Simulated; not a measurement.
**Nudged elastic band run: NaC₃₂**

input.yaml

```yaml
crystal:
  lattice:
    - [9.864, 0.0, 0.0]
    - [-4.932, 8.542475, 0.0]
    - [0.0, 0.0, 11.0]
  atoms:
    - { symbol: C, position: [0.00078554, -0.00031843, 0.09137661] }
    - { symbol: C, position: [0.16744887, 0.08267408, 0.0914188] }
    - { symbol: C, position: [0.00062246, 0.24914727, 0.09152457] }
    - { symbol: C, position: [0.16716547, 0.33241164, 0.09158177] }
    - { symbol: C, position: [0.00080106, 0.49877499, 0.09096801] }
    - { symbol: C, position: [0.16746111, 0.58245414, 0.09121671] }
    - { symbol: C, position: [0.00130456, 0.74948777, 0.09020187] }
    - { symbol: C, position: [0.16777186, 0.83272917, 0.09113437] }
    - { symbol: C, position: [0.25073978, -0.0006182, 0.09136683] }
    - { symbol: C, position: [0.41722633, 0.08234716, 0.0915206] }
    - { symbol: C, position: [0.2504263, 0.24914692, 0.09156391] }
    - { symbol: C, position: [0.41689754, 0.33212391, 0.09136403] }
    - { symbol: C, position: [0.25042522, 0.49894889, 0.09152171] }
    - { symbol: C, position: [0.41691201, 0.58246589, 0.09146509] }
    - { symbol: C, position: [0.25075796, 0.74905283, 0.09125081] }
    - { symbol: C, position: [0.41722295, 0.83254447, 0.09154954] }
    - { symbol: C, position: [0.50048663, -0.0009186, 0.09158114] }
    - { symbol: C, position: [0.66702951, 0.082351, 0.0915396] }
    - { symbol: C, position: [0.50019032, 0.24882944, 0.09131177] }
    - { symbol: C, position: [0.66684489, 0.33180007, 0.09105859] }
    - { symbol: C, position: [0.49988628, 0.49878642, 0.09130514] }
    - { symbol: C, position: [0.66635021, 0.58200735, 0.09038214] }
    - { symbol: C, position: [0.50020064, 0.74904656, 0.09149893] }
    - { symbol: C, position: [0.66686392, 0.83271226, 0.09146002] }
    - { symbol: C, position: [0.75052992, -0.00062628, 0.09151517] }
    - { symbol: C, position: [0.91711127, 0.08266337, 0.09149674] }
    - { symbol: C, position: [0.75052096, 0.24881321, 0.09121091] }
    - { symbol: C, position: [0.91712397, 0.33211307, 0.09119251] }
    - { symbol: C, position: [0.75008269, 0.49826548, 0.09012151] }
    - { symbol: C, position: [0.91756951, 0.58200503, 0.09002507] }
    - { symbol: C, position: [0.75008748, 0.74948372, 0.09054097] }
    - { symbol: C, position: [0.917566, 0.83322229, 0.09045616] }
    - { symbol: Na, position: [0.83461216, 0.66429091, 0.28864231] }
magnetization:
  spin_polarized: true
basis:
  ecutwfc: 420.0
kpoints:
  mp_grid: { grid: [2, 2, 1] }
hamiltonian:
  xc: pbesol
scf:
  occupations: { method: fermi_dirac, width: 0.05 }
  lower_state_search: "off"
neb:
  images: 5
  f_tol: 0.05
  initial_path: idpp
  max_iterations: 73
  final_atoms:
    - { symbol: C, position: [0.00130455, -0.00051224, 0.09020187] }
    - { symbol: C, position: [0.16777185, 0.08272916, 0.09113437] }
    - { symbol: C, position: [0.00078553, 0.24968156, 0.09137661] }
    - { symbol: C, position: [0.16744886, 0.33267407, 0.0914188] }
    - { symbol: C, position: [0.00062245, 0.49914726, 0.09152457] }
    - { symbol: C, position: [0.16716546, 0.58241163, 0.09158177] }
    - { symbol: C, position: [0.00080105, 0.74877498, 0.09096801] }
    - { symbol: C, position: [0.1674611, 0.83245413, 0.09121671] }
    - { symbol: C, position: [0.25075795, -0.00094718, 0.09125081] }
    - { symbol: C, position: [0.41722294, 0.08254446, 0.09154954] }
    - { symbol: C, position: [0.25073977, 0.24938179, 0.09136683] }
    - { symbol: C, position: [0.41722632, 0.33234715, 0.0915206] }
    - { symbol: C, position: [0.25042629, 0.49914691, 0.09156391] }
    - { symbol: C, position: [0.41689753, 0.5821239, 0.09136403] }
    - { symbol: C, position: [0.25042521, 0.74894888, 0.09152171] }
    - { symbol: C, position: [0.416912, 0.83246588, 0.09146509] }
    - { symbol: C, position: [0.50020063, -0.00095345, 0.09149893] }
    - { symbol: C, position: [0.66686391, 0.08271225, 0.09146002] }
    - { symbol: C, position: [0.50048662, 0.24908139, 0.09158114] }
    - { symbol: C, position: [0.6670295, 0.33235099, 0.0915396] }
    - { symbol: C, position: [0.50019031, 0.49882943, 0.09131177] }
    - { symbol: C, position: [0.66684488, 0.58180006, 0.09105859] }
    - { symbol: C, position: [0.49988627, 0.74878641, 0.09130514] }
    - { symbol: C, position: [0.6663502, 0.83200734, 0.09038214] }
    - { symbol: C, position: [0.75008747, -0.00051629, 0.09054097] }
    - { symbol: C, position: [0.91756599, 0.08322228, 0.09045616] }
    - { symbol: C, position: [0.75052991, 0.24937371, 0.09151517] }
    - { symbol: C, position: [0.91711126, 0.33266336, 0.09149674] }
    - { symbol: C, position: [0.75052095, 0.4988132, 0.09121091] }
    - { symbol: C, position: [0.91712396, 0.58211306, 0.09119251] }
    - { symbol: C, position: [0.75008268, 0.74826547, 0.09012151] }
    - { symbol: C, position: [0.9175695, 0.83200502, 0.09002507] }
    - { symbol: Na, position: [0.83461215, 0.9142909, 0.28864231] }
  order_check: true
```

Run as:

```bash
$ dft run input.yaml --threads 4 --pin off --max-ram 10240MiB --backend cpu --events-out ev --progress --plain --runs-dir out
```

Output, in part (warnings, iteration lines):

```
NEB end point (image 0): max|allowed force component| = 1.689e-2 eV/Å (the criterion of neb.relax_end_points is 1.000e-2)
NEB end point (image 6): max|allowed force component| = 1.687e-2 eV/Å (the criterion of neb.relax_end_points is 1.000e-2)
NEB iter   1: max|band force component| = 3.732e-1 eV/Å  barrier→ = 0.1704 eV  barrier← = 0.1704 eV  CI = image 3  Δτ_max = 0.1222 Å  (77 SCF iters)
NEB iter   2: max|band force component| = 1.229e-1 eV/Å  barrier→ = 0.1328 eV  barrier← = 0.1328 eV  CI = image 3  Δτ_max = 0.0773 Å  (41 SCF iters)
NEB iter   3: max|band force component| = 1.512e-1 eV/Å  barrier→ = 0.1322 eV  barrier← = 0.1322 eV  CI = image 3  Δτ_max = 0.0362 Å  (37 SCF iters)
NEB iter   4: max|band force component| = 2.757e-2 eV/Å  barrier→ = 0.1296 eV  barrier← = 0.1296 eV  CI = image 3  CI's point: of a kind that is not told: the force calls were inconclusive, a negative curvature could not be distinguished from the path's own, the only one lies far off the path, or fixed occupations may fill a level only in part  Δτ_max = 0.0000 Å  (288 SCF iters)
```

The forces met the threshold. By the program's own check the climbing image is of a kind that is not told: the force calls were inconclusive, a negative curvature could not be distinguished from the path's own, the only one lies far off the path, or fixed occupations may fill a level only in part (lowest curvatures found: -0.35 and 0.10 eV/Å²). Limits of this set-up: coarse k mesh, slab without dipole correction, a typed lattice constant that wasn't relaxed here.

Final band (atoms are numbered from 1 in the order of the input):

```tsv
image	path coordinate (Å)	energy (eV)	C7–Na33 (Å)	C22–Na33 (Å)	C29–Na33 (Å)
0	0.00	0.000	2.61	2.61	2.60
1	0.42	0.034	2.69	2.64	2.81
2	0.84	0.100	2.85	2.75	3.10
3	1.26	0.130	3.04	2.91	3.41
4	1.66	0.102	3.20	3.11	3.72
5	2.07	0.038	3.38	3.33	4.02
6	2.48	0.000	3.57	3.58	4.34
```

Time of the run: 3.8 min on 4 threads of Intel(R) Xeon(R) 6975P-C (Granite Rapids), with other jobs on the host, peak memory 6.4 GiB.
